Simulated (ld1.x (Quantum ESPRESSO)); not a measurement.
**zirconium (Zr) PAW: all-electron and pseudo phase curves**

zirconium (Zr), PAW, made with ld1.x (Quantum ESPRESSO) 7.5 (PBE, fully relativistic). Core [Ar] 3d10, reference 4s2 4p6 4d2 5s2 5p0. Waves: 4s (bound): rcut 1.55, rcutus 1.80 bohr; 5s (bound): rcut 1.55, rcutus 1.80 bohr; 4p (bound): rcut 1.90, rcutus 2.40 bohr; 5p (bound, empty): rcut 1.90, rcutus 2.40 bohr; 4d (bound): rcut 1.40, rcutus 1.85 bohr; 4d channel at 3.1 Ry: rcut 1.40, rcutus 1.85 bohr. Local part: all-electron potential smoothed inside 1.65 bohr (lloc = -2). Core correction: Bessel-smoothed model core inside 1.55 bohr. Augmentation charge: BESSEL, radius 1.20 bohr.

Open shells are filled in proportion to 2j + 1 (rel_dist='average').

The phase is arctan(r·u′/u) with u = r·R(r), unwrapped; energies in Ry, scanned from -6 to 5 Ry. A pole is an energy at which the radial function vanishes at the test radius. The pseudo phase is shifted by a multiple of π to meet the all-electron one at the reference energy, and phase errors are pseudo minus all-electron; the curves can meet again beyond the range given. Levels narrower than the energy grid can be missing from the lists of poles.

```tsv
channel	radius (bohr)	reference energy (Ry)	poles, all-electron	poles, pseudo	unbroken range about the reference energy with phases within 0.05 rad	phase error 1 Ry above the reference energy (rad)
s	2.60	-0.33	-3.92, 3.33	-3.92, 3.00	below 3.8	-0.008
p1/2	2.60	-0.11	-2.30, 4.48	-2.29, -0.39, 2.58	-0.3 to 0.2	-0.980
p3/2	2.60	-0.11	-2.15, 4.65	-2.13, -1.22, 4.07	-1.0 to 0.6	-0.164
d3/2	2.60	-0.27	0.48	0.48	the whole range	-0.000
d5/2	2.60	-0.26	0.50	0.50	the whole range	-0.000
```

The ghost test of this file was not conclusive.

Phases in the p3/2 channel:

```csv
E (Ry),all-electron,pseudo
-6.00,1.398,4.548
-5.48,1.387,4.538
-4.96,1.374,4.527
-4.44,1.356,4.511
-3.92,1.331,4.488
-3.40,1.286,4.449
-2.88,1.153,4.330
-2.36,-1.229,1.913
-1.84,-1.698,1.468
-1.32,-1.789,1.485
-0.80,-1.860,-1.881
-0.28,-1.952,-1.953
0.24,-2.109,-2.115
0.76,-2.466,-2.563
1.28,-3.341,-3.680
1.80,-4.102,-4.300
2.32,-4.395,-4.507
2.84,-4.529,-4.604
3.36,-4.605,-4.662
3.88,-4.657,-4.701
4.40,-4.696,-4.731
4.92,-4.729,-4.755
```

Cost: the calculation behind this took 3.3 s on one thread (processor not recorded).
